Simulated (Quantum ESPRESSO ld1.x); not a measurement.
Species: the lawrencium ion Lr3+. Configuration: [Rn] 5f13.75 6f0.25 (fractional occupations, a model configuration). Method: Dirac Kohn-Sham, exchange-only LDA, spin-unpolarised, spherical densities, point nucleus; open shells are shared between the two j in proportion to 2j + 1; computed with ld1.x of Quantum ESPRESSO 7.5.

Normalised radial functions P(r) = r R(r) (large component), r in bohr:

```
   r/bohr * 6d5/2 (the largest magnitude, 0.708, reaches the edge; | marks zero)
 0.001111                             *
 0.001554                             *
 0.002158                             *
 0.002995                             *
 0.004158                             *
 0.005818                             *
 0.008077                             *
  0.01121                             *
  0.01569                             |*
  0.02178                             |*
  0.03024                             | *
  0.04231                             |   *
  0.05873                             |    *
  0.08153                             |     *
   0.1132                             |  *
   0.1584                          *  |
   0.2199                     *       |
   0.3052                         *   |
   0.4271                             |      *
   0.5929                             |           *
   0.8231                             |  *
    1.152              *              |
    1.599  *                          |
    2.219  *                          |
    3.081           *                 |
    4.311                     *       |
    5.985                           * |
    8.308                             *
    11.63                             *
    16.14                             *
```

6d5/2 (empty): eigenvalue -23.654 eV, 3 radial nodes at r = 0.136, 0.351, 0.870 bohr, <r> = 2.28 bohr, 90 % of the charge inside 3.41 bohr.

Cost: the calculation behind this took 0.88 s (wall time) on one thread (processor not recorded).
